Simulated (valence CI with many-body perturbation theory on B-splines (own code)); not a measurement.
**Ds XLVII: what the settings do**

Computed by valence CI with perturbative core correlation (CI+MBPT): four valence electrons over a frozen Dirac-Fock core [Kr] 4d10 4f14, a basis of 6 s, 6 p, 5 d, 3 f, 1 g functions for each j, with the one-electron correlation potential Σ1 (screened to all orders), the two-electron term Σ2, the three-electron term Σ3, Breit, model QED; selected single and double excitations, second order for the rest (own B-spline code, finite nucleus).

No measured spectrum was set against this ion. As an estimate, large intervals hold to a few tenths of a per cent, small ones and those within an open d or f shell to about a per cent. The list stops below the first excitations out of the core. The start configuration was taken from a lighter ion of the sequence.

The reference run has the lowest level (5s^2 5p1/2^2) J=0 and an ionisation energy of 2129.11 eV. Its largest variational space holds 4862 state functions.

Levels are named by their leading jj configuration (3d3/2^4 stands for four electrons in 3d with j = 3/2), which in mixed levels can hold well under half, so a name can repeat and another be missing.

Changed runs:
A. cutoff of virtual states (hartree) 24200 → 8340
B. QED terms on → off
C. cutoff of virtual states (hartree) 24200 → 16680
D. logarithmic knot step 0.27 → 0.8 (bad on purpose)

Excitation energies of the reference run in cm⁻¹, and shifts in cm⁻¹:

```
                 Level  Reference       A       B       C      D
(5s^2 5p1/2 5p3/2) J=1    1896560     -52     -87     -10  +3646
(5s^2 5p1/2 5p3/2) J=2    1924060     -52     -82     -10  +3625
(5s 5p1/2^2 5p3/2) J=2    2764120    -9.2  +13120    -8.2  +1729
(5s 5p1/2^2 5p3/2) J=1    2856830     -10  +12915    -8.3  +1604
Ionisation energy (eV)    2129.11  -0.011   +0.37  -0.002  -0.11
```

Cost: 5 timed runs behind this took 57 to 98 s of wall time each (median 93 s), on one thread of Arm Neoverse N1. The hosts were shared, so the times are rough.
